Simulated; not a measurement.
A structure relaxed at PBE-D4/def2-SVP, charge 0, singlet:

Cartesian coordinates in Å:
```
Al 0.164 0.014 0.041
C -1.022 -0.418 1.555
H -0.426 -0.796 2.416
H -1.773 -1.195 1.304
H -1.564 0.478 1.925
C 0.147 -1.060 -1.610
H -0.859 -1.034 -2.083
H 0.351 -2.129 -1.378
H 0.885 -0.731 -2.370
As 1.830 1.807 0.306
H 1.480 2.348 -1.095
H 0.788 2.715 0.990
```

Problem. Give its formula, name or SMILES.

Solution. AlMe2(AsH2) (C₂H₈AlAs).

Problem. Summarise the bond lengths by kind (pairs closer than 1.2 times the sum of covalent radii, bridged metal pairs left out).

Solution. 2 × Al–C 1.97 Å; 1 × Al–As 2.46 Å; 6 × C–H 1.11 Å; 2 × As–H 1.54 Å.

The PBE-D4/def2-SVP relaxation behind this (12 atoms in its input) took 21 s (wall time) on 4 threads of Arm Neoverse V2. The host was shared with other jobs. The program was a development build.
